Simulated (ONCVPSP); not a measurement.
# Plane-wave convergence, ONCV potential for Fm

```
Element                 : Fm
Generator               : ONCVPSP 4.0.1
Type                    : optimised norm-conserving Vanderbilt (ONCV)
Functional              : PBEsol
Relativity              : scalar-relativistic
Frozen core             : [Xe] 4f14 5d10
Valence charge          : 22
Reference configuration : 5f12 6s2 6p6 7s2
Partial waves           : 6s+7s: rc 2.10 bohr, ncon 4, nbas 7, qcut 5.9 1/bohr, 2 projectors; 6p: rc 2.65 bohr, ncon 3, nbas 7, qcut 4.4 1/bohr, 2 projectors, debl 1.1 Ha; d scattering state at 0.17 Ha: rc 2.55 bohr, ncon 4, nbas 9, qcut 4.4 1/bohr, 2 projectors, debl 2.2 Ha; 5f: rc 1.35 bohr, ncon 3, nbas 8, qcut 12 1/bohr, 2 projectors, debl 1.6 Ha
Local potential         : polynomial inside 1.20 bohr (lpopt 4, dvloc0 2 Ha)
Core correction         : polynomial model core, fcfact 0.7
```

In the d channel the program set the typed energies aside and used 0.050, 2.250 Ha.

**Question.** For each optimised wave give the share of its norm inside rc, the residual kinetic energy above qcut (Ha) and the cutoffs (Ha) for errors of 10, 1, 0.1 and 0.01 mHa per electron.

**Answer.**

```json
{"wave": "6s", "norm inside rc": "0.968", "residual KE": "3.4e-06", "10 mHa": "9.0", "1 mHa": "12.4", "0.1 mHa": "14.6", "0.01 mHa": "16.8"}
{"wave": "7s", "norm inside rc": "0.066", "residual KE": "5.8e-06", "10 mHa": "6.4", "1 mHa": "11.4", "0.1 mHa": "14.4", "0.01 mHa": "17.0"}
{"wave": "6p", "norm inside rc": "0.951", "residual KE": "1.7e-06", "10 mHa": "5.0", "1 mHa": "6.6", "0.1 mHa": "7.9", "0.01 mHa": "9.0"}
{"wave": "p projector 2", "norm inside rc": "0.143", "residual KE": "2.2e-06", "10 mHa": "4.4", "1 mHa": "6.0", "0.1 mHa": "7.1", "0.01 mHa": "8.6"}
{"wave": "d projector 1", "norm inside rc": "0.539", "residual KE": "3.5e-06", "10 mHa": "4.8", "1 mHa": "6.6", "0.1 mHa": "8.0", "0.01 mHa": "9.2"}
{"wave": "d projector 2", "norm inside rc": "0.198", "residual KE": "2.0e-04", "10 mHa": "6.0", "1 mHa": "7.8", "0.1 mHa": "11.4", "0.01 mHa": "20.8"}
{"wave": "5f", "norm inside rc": "0.745", "residual KE": "5.6e-06", "10 mHa": "50.2", "1 mHa": "58.4", "0.1 mHa": "64.7", "0.01 mHa": "70.7"}
{"wave": "f projector 2", "norm inside rc": "0.098", "residual KE": "3.6e-06", "10 mHa": "46.4", "1 mHa": "56.3", "0.1 mHa": "63.6", "0.01 mHa": "69.7"}
```

The occupied waves need 58 Ha and 65 Ha for 1 and 0.1 mHa. Note: no bound ghost flagged; GHOST(+) flagged for s at 82.7 eV.

Time and hardware: the ONCVPSP run behind this took 8.9 s (wall time) on one thread (processor not recorded).
